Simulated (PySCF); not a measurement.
States of one metal complex from SC-NEVPT2 in the d shell, PySCF, above the ground state:

```
2S+1  degeneracy  energy / cm⁻¹  f (electric dipole)
   2           2              0                    –
   2           3          11379                    0
```

Q: Which of these complexes, all computed at model or optimised geometries, gave the data?
A. TiCl3 (d1, trigonal planar)
B. [Ag(NCH)6]2+ (d9, octahedral)
C. [Ru(H2O)6]3+ (d5, octahedral)
D. [CuI4]2- (d9, tetrahedral)

A: B. [Ag(NCH)6]2+ (d9, octahedral) has 2Eg, then 2T2g at 11379 cm⁻¹ (NEVPT2). The others: TiCl3 (d1, trigonal planar) has 2A1', then 2E'' at 4132, 2E' at 15123 cm⁻¹ (NEVPT2); [Ru(H2O)6]3+ (d5, octahedral) has 2T2g-like, then 2T2g-like at 4500, 2T2g-like at 4732 cm⁻¹ (NEVPT2); [CuI4]2- (d9, tetrahedral) has 2T2, then 2E at 2753 cm⁻¹ (NEVPT2).

The d shell alone is too small an active space for [Ru(H2O)6]3+ (an active orbital has only 0.70 squared overlap with the free ion's shell): its levels, fitted parameters, g values and moments show what this model gives and aren't sound predictions.

The d shell alone is too small an active space for [CuI4]2- (Cu(II) with such soft donors has much ligand-hole, Cu(I)-like character): its levels, fitted parameters, g values and moments show what this model gives and aren't sound predictions.

On [Ag(NCH)6]2+: The geometry is a model, and the complex may not exist in this form. NEVPT2 lifts 2T2g from 8748 to 11379 cm⁻¹; on the d shell alone it tends to overshoot states that fill the eg-type orbitals.

Run times: 4 timed runs behind this (inputs of 4 to 19 atoms) took 3.5 to 56 s of wall time each, on one thread of Arm Neoverse V2. The hosts were shared with other jobs, which can slow a run.
